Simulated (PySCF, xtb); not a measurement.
cyclobutylmethylsilane (C5H12Si), SMILES C([SiH3])C1CCC1.

GFN2-xTB in xtb at its own geometry gives an orbital gap of 5.84 eV and a dipole moment of 0.31 D.

Geometry optimised at r2SCAN-D4/def2-SVP. One conformer was computed; it need not be the lowest.

### Question
What does PBE/def2-TZVP (PySCF) give? (Estimate from the structure and the level; the computed values follow.)

### Answer
gap 6.76 eV (levels -6.79 and -0.03 eV), dipole 0.90 D.
